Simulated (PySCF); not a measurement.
This PySCF input asks for the NMR shieldings of SMILES [SiH3][C@@H]([C@@H](C)S(=O)(=O)Cl)C, C4H11ClO2SSi; the geometry comes from GFN2-xTB.

```python
import basis_set_exchange as bse
import numpy as np
from pyscf import gto, dft
from pyscf.prop import nmr

atoms = """
C    -0.909366    1.835320    0.388548
C    -0.733827    0.340028    0.486218
C     0.696716   -0.138179    0.632490
C     0.735115   -1.557243    1.198901
Si    1.705903   -0.054680   -1.003424
S    -1.346490   -0.346071   -1.082180
O    -0.795473    0.363771   -2.194278
O    -1.309840   -1.772604   -1.111066
Cl   -3.328306    0.155547   -1.023139
H    -1.963198    2.094361    0.307332
H    -0.391101    2.210594   -0.490421
H    -0.500857    2.323678    1.271685
H    -1.393353   -0.097493    1.239099
H     1.176480    0.522469    1.365467
H     0.256477   -1.601999    2.178104
H     1.764830   -1.889172    1.310249
H     0.221743   -2.248482    0.535661
H     3.083339   -0.250365   -0.521798
H     1.387069   -1.157182   -1.895864
H     1.638994    1.278380   -1.594619
"""
names = dict.fromkeys(["C", "Si", "S", "O", "Cl", "H"], "pcSseg-1")
basis = {el: gto.basis.parse(bse.get_basis(n, elements=[el], fmt="nwchem")) for el, n in names.items()}
mol = gto.M(atom=atoms, basis=basis, charge=0, verbose=0)
mf = dft.RKS(mol, xc="PBE0")
mf.grids.level = 2
mf.grids.alignment = dft.numint.BLKSIZE   # the property module wants whole blocks of grid points
mf.conv_tol = 1e-9
mf.kernel()

calc = nmr.RKS(mf)   # GIAO
C = mf.mo_coeff
Co = C[:, mf.mo_occ > 0]
resp = mf.gen_response(singlet=True, hermi=2)
def vind(x):   # induced exchange potential for any number of trial vectors
    d = np.einsum("pi,xij,qj->xpq", C, 2 * x.reshape(-1, C.shape[1], Co.shape[1]), Co, optimize=True)
    return np.einsum("xpq,pi,qj->xij", resp(d - d.transpose(0, 2, 1)), C, Co, optimize=True).ravel()
mo1, _ = nmr.rhf.solve_mo1(calc, with_cphf=vind)
sigma = calc.kernel(mo1)
for i, s in enumerate(sigma):   # ppm
    print("%2d %-2s %9.2f" % (i, mol.atom_pure_symbol(i), np.trace(s) / 3))
```

**Question.** What does it print?

**Answer.** 
```
 0 C     167.70
 1 C     100.87
 2 C     165.98
 3 C     167.19
 4 Si    416.31
 5 S     139.98
 6 O      44.28
 7 O      30.29
 8 Cl    372.68
 9 H      29.67
10 H      29.85
11 H      30.56
12 H      28.34
13 H      30.47
14 H      30.44
15 H      30.53
16 H      29.57
17 H      28.11
18 H      27.80
19 H      27.53
```

These numbers come from an equivalent density-fitted implementation of the same equations, which agrees with the script to about 0.01 ppm for H and up to a few tenths of a ppm for heavy atoms, so last digits may differ.

**Question.** Turn these shieldings into chemical shifts. References, each an isolated molecule treated in the same way: TMS for 13C (σref 186.93), 29Si (σref 349.16), 1H (σref 31.72); 33S (σref 503.73) against CS2; 17O (σref 336.08) against H2O; 35Cl (σref 949.78) against HCl.

**Answer.** Averaging equivalent atoms: C 1: 86.1; C 2: 20.9; C 3: 19.7; C 0: 19.2; Si 4: -67.1; S 5: 364; O 7: 305.8; O 6: 291.8; Cl 8: 577; H 17/18/19: 3.90; H 12: 3.38; H 9/10/11: 1.69; H 14/15/16: 1.54; H 13: 1.24 ppm. Unscaled 17O shifts of doubly bonded oxygen tend to come out too high, by tens of ppm or more. Experimental scales use liquid or dissolved standards, which lie at an offset from isolated H2O (liquid H2O: subtract about 36 ppm).

Size and cost of the density-fitted run: 229 basis functions, 54 s wall time on 1 thread of an Arm Neoverse V2, shared host.
